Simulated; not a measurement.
Zn23+, 7 electrons, occupied as 2s2 2p5 (not the ground configuration).

All-electron calculation, scalar-relativistic Kohn-Sham, PBE, spin-polarised, spherical densities, point nucleus; open shells are filled with parallel spins first. Program: a radial shooting solver on a logarithmic mesh with Libxc functionals.

Energy parts (hartree):
total: -696.82331
kinetic: 704.83480
electron-nucleus: -1496.22352
Hartree: 118.71862
exchange-correlation: -24.15320

Orbitals (lengths in bohr, moments of r in powers of bohr; <r^-3> diverges for s and p1/2):
orbital	occ.	eigenvalue (hartree)	<1/r>	<r^2>	<r^-3>	<r>
2s up	1	-86.32075	7.178	0.05122	-	0.2090
2s down	1	-86.01562	7.164	0.05138	-	0.2093
2p up	3	-82.76616	7.113	0.03845	1018	0.1780
2p down	2	-82.33819	7.096	0.03867	1012	0.1785

The highest occupied level is 2p down at -2240.5 eV. Spin moment in Bohr magnetons: 1. Summed over all electrons, <r^2> = 0.2953 bohr^2, which gives a Langevin (diamagnetic) susceptibility term of -0.234 x 10^-6 cm^3/mol. The density falls to 0.001 e/bohr^3 at r = 0.71 bohr.

Cost: the calculation behind this took 0.09 s (wall time) on one thread (processor not recorded).
